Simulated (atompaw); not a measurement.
Pseudopotential generation for Sc (Z = 21): PAW (atompaw), PBE, scalar-relativistic.

* Element: Sc (Z = 21)
* Generator: atompaw 4.2.0.5
* Type: PAW
* Functional: PBE
* Relativity: scalar-relativistic
* Frozen core: [Ne] 3s2
* Valence charge: 9
* Reference configuration: 3p6 3d1 4s1 4p1
* Partial waves: 4s (bound): rc 2.60 bohr; 4s channel at 0.3 Ry: rc 2.60 bohr; 3p (bound): rc 1.30 bohr; 4p (bound): rc 2.60 bohr; 3d (bound): rc 1.65 bohr; 3d channel at 1.4 Ry: rc 1.65 bohr
* Local potential: bessel scheme, radius 2.15 bohr
* Core correction: smooth core density matched at 1.55 bohr
* Augmentation charge: sinc compensation charge, radius 2.00 bohr; PAW radius 2.60 bohr; waves and projectors: custom polynom2 7 10 vanderbiltortho

All-electron outer shells of the reference configuration (PBE, scalar-relativistic, ld1.x):

```tsv
shell	level (eV)	outermost node (bohr)	outermost maximum (bohr)
2p	-389.54	–	0.23
3s	-56.33	0.42	0.92
3p	-34.91	0.39	0.97
4s	-4.87	1.32	3.06
3d	-4.37	–	1.10
4p	-2.03	1.49	3.98
```

Calculated quality:

```json
{
  "Cutoffs needed": "50 Ry and 300 Ry (the cutoffs (Ry, on a coarse ladder) from which the occupation-weighted sum of valence levels, in a spherical-Bessel basis at the reference potential, stays within 10 and 1 mRy of its value at 400 Ry)",
  "Ghost test": "no extra level below or beside the all-electron valence levels (s, p, d, f tested) (spherical-Bessel basis up to 400 Ry, 20 bohr box)",
  "Lowest eigenvalue of the overlap operator": "0.52 (p channel)",
  "Overlap eigenvalues printed by atompaw (projector basis)": "0.581, 0.646, 2.67, 105, 281, 1.03e+03",
  "Share of each valence orbital outside the PAW sphere": "4s 78 %, 3p 1 %, 4p 92 %, 3d 18 %"
}
```

Generation and tests took about 6.9 s on one core of a shared server CPU.
